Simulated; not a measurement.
All-electron atom: Mg III in [Ne].

Calculated with a radial shooting solver on a logarithmic mesh with Libxc functionals: Dirac Kohn-Sham, PBEsol, spin-unpolarised, spherical densities, point nucleus.

Energy parts (hartree):
total: -199.00494
kinetic: 199.26752
electron-nucleus: -470.60623
Hartree: 87.84249
exchange-correlation: -15.50873

Orbitals (lengths in bohr, moments of r in powers of bohr):
| orbital | occ. | eigenvalue (hartree) | <r> |
|---|---|---|---|
| 1s1/2 | 2 | -46.93046 | 0.1308 |
| 2s1/2 | 2 | -3.66212 | 0.6960 |
| 2p1/2 | 2 | -2.45355 | 0.6824 |
| 2p3/2 | 4 | -2.44288 | 0.6846 |

The highest occupied level is 2p3/2 at -66.474 eV. The density falls to 0.001 e/bohr^3 at r = 2.21 bohr. For comparison, the ionisation energy in NIST's Atomic Spectra Database is 80.144 eV (measured). In exact Kohn-Sham theory the highest level is minus the ionisation energy, but local and semilocal functionals leave it too shallow, through self-interaction and a potential that decays too fast; potentials with the right tail come closer.

Time and hardware: the calculation behind this took 0.05 s of wall time on one thread (processor not recorded).
